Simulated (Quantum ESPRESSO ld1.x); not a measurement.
Results of a calculation; reference values are marked as such.
Species: Kr5+. Configuration: [Ar] 3d10 4s2 4p1. Level of theory: scalar-relativistic Kohn-Sham, LDA (Slater exchange, VWN5 correlation), spin-polarised, spherical densities, point nucleus; open shells are filled with parallel spins first (ld1.x of Quantum ESPRESSO 7.5).

Unscreened Slater integrals over Kohn-Sham orbitals (eV). They are taken over the spin-up orbitals.

F0(4p,4p): 15.917
F2(4p,4p): 8.5010
F0(4p,4s): 16.659
G1(4p,4s): 11.355
F0(4p,3d): 20.400
F2(4p,3d): 4.8605
G1(4p,3d): 1.6928
G3(4p,3d): 1.5946
F0(4p,3p): 20.441
F2(4p,3p): 4.7582
G0(4p,3p): 1.2568
G2(4p,3p): 1.4781
F0(4s,4s): 17.546
F0(4s,3d): 22.153
G2(4s,3d): 2.0628
F0(4s,3p): 22.206
G1(4s,3p): 1.7440
F0(3d,3d): 45.230
F2(3d,3d): 21.775
F4(3d,3d): 13.723
F0(3d,3p): 45.115
F2(3d,3p): 21.690
G1(3d,3p): 26.063
G3(3d,3p): 16.233
F0(3p,3p): 45.480
F2(3p,3p): 22.808

Derived for the open shells (J is the average intra-shell exchange parameter used in DFT+U). 4p: J = F2/5 = 1.700 eV.

Timing: the calculation behind this took 0.77 s on one thread (processor not recorded).
